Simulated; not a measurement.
Results at the PBE0-D4/def2-TZVP geometry: LUMO energy (B3LYP/def2-TZVPP) -1.31 eV; size of the dipole moment (ωB97M-V/def2-TZVPP) 0.62 D; HOMO energy (PBE0/def2-TZVPP) -6.75 eV.

Task: Which molecule gave them?
A. `O=[C]1C[CH2][AlH]1`
B. `CBP`
C. `C1=[CH][AlH][CH2]O1`
D. `B[CH]([GeH3])C=N`

Result: C. The others give `CBP`: -1.47, 0.92, -7.27; `B[CH]([GeH3])C=N`: -1.45, 2.61, -7.57; `O=[C]1C[CH2][AlH]1`: -2.51, 2.78, -6.06.

B3LYP here is the variant with VWN-RPA as its local correlation; programs differ in this.

Wall-clock times of runs on species here: PBE0-D4/def2-TZVP vibrational analysis (3 runs), 62 s to 4 min each. They ran on 2 threads of various Arm Neoverse and Intel Xeon processors. Shared hosts; development build.
